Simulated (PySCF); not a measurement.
# Highest orbital energy against ionisation energy along the halogens

Calculated with PySCF 2.14, no spin-orbit coupling. Each cell gives −ε(HOMO) / ΔSCF in eV; NIST values include spin-orbit coupling, (s) semi-empirical, (t) theoretical.

```json
{"species": "F²⁺ (aug-cc-pVQZ, non-relativistic)", "UHF": "63.884 / 62.256", "LDA": "51.611 / 63.184", "PBE": "51.565 / 62.850", "PBE0": "54.819 / 62.929", "r2SCAN": "52.814 / 63.172", "NIST (lowest levels)": "62.708 (s)"}
{"species": "Cl²⁺ (aug-cc-pV(Q+d)Z, non-relativistic)", "UHF": "39.700 / 38.964", "LDA": "33.050 / 39.676", "PBE": "33.102 / 39.584", "PBE0": "34.960 / 39.666", "r2SCAN": "33.778 / 39.847", "NIST (lowest levels)": "39.8 ± 0.11 (s)"}
{"species": "Br²⁺ (aug-cc-pVQZ-PP with ECP10MDF, ECP)", "UHF": "35.194 / 34.633", "LDA": "29.369 / 35.183", "PBE": "29.346 / 35.012", "PBE0": "31.017 / 35.147", "r2SCAN": "29.992 / 35.389", "NIST (lowest levels)": "34.871 ± 0.019"}
{"species": "I²⁺ (aug-cc-pVQZ-PP with ECP28MDF, ECP)", "UHF": "30.313 / 29.853", "LDA": "25.536 / 30.477", "PBE": "25.465 / 30.273", "PBE0": "26.889 / 30.391", "r2SCAN": "25.998 / 30.566", "NIST (lowest levels)": "29.57 ± 0.025"}
{"species": "At²⁺ (aug-cc-pVQZ-PP with ECP60MDF, ECP)", "UHF": "28.652 / 28.231", "LDA": "24.170 / 28.842", "PBE": "24.072 / 28.620", "PBE0": "25.423 / 28.738", "r2SCAN": "24.579 / 28.879", "NIST (lowest levels)": "26.58 ± 0.05 (s)"}
```

Problem. How far is −ε(HOMO) from ΔSCF on average for each method, and why?

Solution. UHF 0.76 eV; LDA -6.73 eV; PBE -6.56 eV; PBE0 -4.75 eV; r2SCAN -6.14 eV. Hartree-Fock orbital energies lack relaxation and so exceed the ΔSCF value; semilocal functionals have convex E(N) from self-interaction, so their HOMO lies far too high; exact exchange moves hybrids part of the way back.
